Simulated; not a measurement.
H6BP, charge -1, doublet, geometry from GFN2-xTB (a state made from the parent by changing its charge; the spin is typed, not shown lowest) (a gas-phase anion, which may not be bound at this level).

Input for the program:
Input:
```yaml
crystal:
  periodic: [false, false, false]
  atoms:
    - {symbol: B, position_ang: [0.35909216, 1.09257942, 0.70970848]}
    - {symbol: H, position_ang: [1.49703076, 1.00453310, 1.10338850]}
    - {symbol: H, position_ang: [0.22457171, 2.01491813, -0.05794338]}
    - {symbol: H, position_ang: [-0.42616556, 1.12852138, 1.62641707]}
    - {symbol: P, position_ang: [-0.08671258, -0.51571334, -0.30530131]}
    - {symbol: H, position_ang: [0.26564299, -0.11885667, -1.73906866]}
    - {symbol: H, position_ang: [-1.41769812, -0.31239072, -0.67780275]}
    - {symbol: H, position_ang: [-0.63815387, -1.44392229, 0.77598649]}
basis:
  gaussian:
    orbitals: 6-311++G__.json
total_charge: -1
magnetization: {spin_polarized: true, initial_magnetization: 1}
correlation: {method: mp2}
```
The basis file holds 6-311++G** in the JSON format of the Basis Set Exchange.

Problem. What MP2 correlation energy does MP2/6-311++G** give?

Solution. -0.2732 Eh

Problem. Give the number of basis functions at the level MP2/6-311++G**.

Solution. 95

Problem. Give the total energy at the level MP2/6-311++G**.

Solution. -369.1071 Eh

A gas-phase anion may not be bound at this level; its values then depend on the basis.
